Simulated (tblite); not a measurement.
Species: C6H4O.
Atom-mapped SMILES: `[CH:1]#[C:2][C:3]1=[CH:4][CH2:5][C:6]1=[O:7]` (hydrogens: H8 on C1; H9 on C4; H10, H11 on C5)

Computed with GFN2-xTB (tblite), gas phase: Langevin dynamics at 400 K from the optimised GFN2-xTB geometry, time step 0.5 fs, friction 0.01 fs⁻¹, 2000 steps. The instantaneous temperature is 2·E(kin)/(3Nk) with all 3N coordinates.

| t (fs) | T (K) | E(pot) above start (eV) | C1≡C2 (Å) | C2–C3 (Å) | C3=C4 (Å) | C4–C5 (Å) | C5–C6 (Å) | C1–H8 (Å) |
| --- | --- | --- | --- | --- | --- | --- | --- | --- |
| 0 | 351 | 0.000 | 1.203 | 1.398 | 1.351 | 1.508 | 1.543 | 1.049 |
| 50 | 368 | 0.285 | 1.218 | 1.407 | 1.373 | 1.448 | 1.508 | 1.075 |
| 100 | 264 | 0.252 | 1.210 | 1.436 | 1.335 | 1.511 | 1.560 | 1.042 |
| 150 | 318 | 0.379 | 1.212 | 1.390 | 1.384 | 1.531 | 1.592 | 1.035 |
| 200 | 349 | 0.389 | 1.204 | 1.407 | 1.340 | 1.581 | 1.549 | 1.037 |
| 250 | 379 | 0.369 | 1.212 | 1.434 | 1.371 | 1.529 | 1.569 | 1.028 |
| 300 | 357 | 0.457 | 1.219 | 1.452 | 1.359 | 1.519 | 1.449 | 1.031 |
| 350 | 404 | 0.352 | 1.194 | 1.431 | 1.319 | 1.500 | 1.591 | 1.040 |
| 400 | 365 | 0.360 | 1.199 | 1.375 | 1.387 | 1.490 | 1.581 | 1.048 |
| 450 | 328 | 0.393 | 1.239 | 1.436 | 1.343 | 1.558 | 1.587 | 1.052 |
| 500 | 232 | 0.578 | 1.202 | 1.459 | 1.408 | 1.513 | 1.553 | 1.089 |
| 550 | 350 | 0.350 | 1.217 | 1.408 | 1.331 | 1.533 | 1.566 | 1.059 |
| 600 | 244 | 0.385 | 1.208 | 1.348 | 1.326 | 1.494 | 1.554 | 1.049 |
| 650 | 304 | 0.329 | 1.199 | 1.372 | 1.368 | 1.514 | 1.469 | 1.020 |
| 700 | 373 | 0.554 | 1.225 | 1.419 | 1.360 | 1.511 | 1.523 | 1.038 |
| 750 | 348 | 0.414 | 1.214 | 1.398 | 1.366 | 1.487 | 1.568 | 1.021 |
| 800 | 357 | 0.568 | 1.210 | 1.384 | 1.319 | 1.596 | 1.554 | 1.004 |
| 850 | 386 | 0.526 | 1.214 | 1.399 | 1.367 | 1.492 | 1.519 | 1.016 |
| 900 | 314 | 0.411 | 1.224 | 1.383 | 1.377 | 1.486 | 1.573 | 1.038 |
| 950 | 437 | 0.534 | 1.213 | 1.437 | 1.358 | 1.483 | 1.444 | 1.108 |
| 1000 | 413 | 0.648 | 1.204 | 1.380 | 1.355 | 1.570 | 1.579 | 1.071 |

Task: From 500 fs on, how do temperature and potential energy compare with equipartition?

Result: The mean temperature of these 11 frames is 342 K against the target 400 K, and the mean potential energy 0.48 eV against 27 × kT/2 = 0.47 eV for 27 classical harmonic modes. For 11 atoms in a canonical ensemble the temperature itself scatters by T·√(2/(3N)) = 98 K; here its standard deviation is 61 K. The whole run lasts only 10 friction times of 100 fs, so these averages carry a wide statistical error.

Task: What are the kinetic and total energies of the listed frame with the highest potential energy?

Result: The one at 1000 fs, 0.648 eV above the start. Its kinetic energy is 3NkT/2 = 0.587 eV at 413 K, so the sum is 1.24 eV; over the listed frames the sum runs from 0.50 to 1.24 eV, since the thermostat adds and removes energy.

Task: How much do the listed bonds fluctuate from 500 fs on?

Result: 
```tsv
bond	at the start (Å)	mean (Å)	standard deviation (Å)
C1≡C2	1.203	1.212	0.008
C2–C3	1.398	1.399	0.030
C3=C4	1.351	1.358	0.024
C4–C5	1.508	1.516	0.035
C5–C6	1.543	1.537	0.042
C1–H8	1.049	1.047	0.031
```

The motion is classical and holds no zero-point motion.

The cost below is that of the whole dynamics run. Hardware: one thread, Intel Xeon at 2.50 GHz (x86_64), on a shared host. Cost: 21 s of wall time, 0.18 GiB resident at most.
